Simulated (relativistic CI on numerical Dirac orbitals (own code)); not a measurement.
Radial parameters of No LXXIV

Calculated at this level of theory: Dirac-Coulomb-Breit CI, orbitals from a KLI potential per configuration, model QED, unscaled Slater integrals (own radial code, finite nucleus).

Slater integrals F^k, G^k are unscaled and averaged over j, outside the closed core [Ar]; ζ comes from projecting the Hamiltonian with its Breit term on Σ l·s of the shell.

- 3d¹⁰4p: ζ(4p) = 3.0662e+06 cm⁻¹; <r>(4p) = 0.2542, <r^2>(4p) = 0.07372 (bohr units).
- 3d¹⁰4d: ζ(4d) = 357180 cm⁻¹; <r>(4d) = 0.2524, <r^2>(4d) = 0.07311 (bohr units).
- 3d¹⁰4f: ζ(4f) = 79653 cm⁻¹; <r>(4f) = 0.228, <r^2>(4f) = 0.05821 (bohr units).

Averages of the first 10 configurations, taken without configuration mixing, which lowers the lowest level and can move excited configurations by several eV; other configurations of the list can lie among them:

| Configuration | Parity | States | Average energy above the lowest level (eV) |
| --- | --- | --- | --- |
| 3d¹⁰4s | even | 2 | 0.1 |
| 3d¹⁰4p | odd | 6 | 558.1 |
| 3d¹⁰4d | even | 10 | 1062.8 |
| 3d¹⁰4f | odd | 14 | 1382.6 |
| 3d¹⁰5s | even | 2 | 2469.9 |
| 3d¹⁰5p | odd | 6 | 2738.6 |
| 3d¹⁰5d | even | 10 | 2982.5 |
| 3d¹⁰5f | odd | 14 | 3130.4 |
| 3d¹⁰5g | even | 18 | 3207.2 |
| 3d⁹4p² | even | 150 | 4563.6 |

The run behind this took 0.87 s of wall time on one thread (processor not recorded).
